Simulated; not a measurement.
C6H11CuS⁻, that is Cu(THT)(vinyl) with one electron more. The state is a doublet with charge -1. Geometry PBE-D4/def2-SVP, that of the neutral singlet; atoms count from 1.

Cartesian coordinates in Å:
```
Cu 0.163 -1.257 -0.901
S -0.599 -0.917 1.183
C -1.752 0.523 0.859
C -1.041 1.777 1.383
C 0.469 1.558 1.220
C 0.761 0.181 1.811
H -2.713 0.317 1.368
H -1.925 0.558 -0.234
H -1.394 2.679 0.843
H -1.280 1.924 2.458
H 0.743 1.558 0.143
H 1.064 2.347 1.725
H 1.725 -0.257 1.488
H 0.716 0.182 2.920
C 0.823 -1.488 -2.650
C 0.993 -2.679 -3.271
H 1.110 -0.598 -3.254
H 0.751 -3.644 -2.787
H 1.387 -2.764 -4.304
```

The highest occupied level of the charge -1 doublet lies above zero (up to 3.13 eV). By energy differences it is unbound by 1.50 eV (vertical, to the charge 0 singlet, at PBE0-D4/def2-SVP) and held by the finite basis.

(1) Estimate the Mulliken populations from the PBE0/def2-SVP orbitals of the program.

(2) Where does the spin sit?

(3) And the Mayer bond orders between bonded heavy atoms (over 0.3)?

Results:

(1) 
| atom | charge (e) | spin (α − β) | d electrons |
| --- | --- | --- | --- |
| Cu1 | 0.03 | 0.15 | 9.68 |
| S2 | -0.32 | 0.39 | – |
| C3 | -0.09 | 0.10 | – |
| C4 | -0.06 | 0.01 | – |
| C5 | -0.07 | 0.02 | – |
| C6 | 0.05 | 0.00 | – |
| H7 | 0.03 | 0.00 | – |
| H8 | 0.05 | 0.01 | – |
| H9 | -0.01 | 0.03 | – |
| H10 | 0.00 | 0.01 | – |
| H11 | 0.02 | 0.03 | – |
| H12 | 0.00 | 0.00 | – |
| H13 | -0.03 | 0.10 | – |
| H14 | -0.04 | 0.07 | – |
| C15 | -0.31 | 0.00 | – |
| C16 | -0.16 | 0.09 | – |
| H17 | -0.04 | 0.00 | – |
| H18 | -0.01 | 0.00 | – |
| H19 | -0.04 | -0.01 | – |
Mulliken values and Mayer orders depend strongly on the basis.

(2) Summed by element: Cu 0.15, S 0.39, C 0.22, H 0.24, of 1 unpaired in all. Largest on single atoms: S2 0.39, Cu1 0.15, C3 0.10.

(3) Cu1–S2 0.69 (2.25 Å); Cu1–C15 0.90 (1.88 Å); S2–C3 0.75 (1.87 Å); S2–C6 0.61 (1.86 Å); C3–C4 1.02 (1.53 Å); C4–C5 1.05 (1.53 Å); C5–C6 1.03 (1.53 Å); C15–C16 1.90 (1.35 Å).
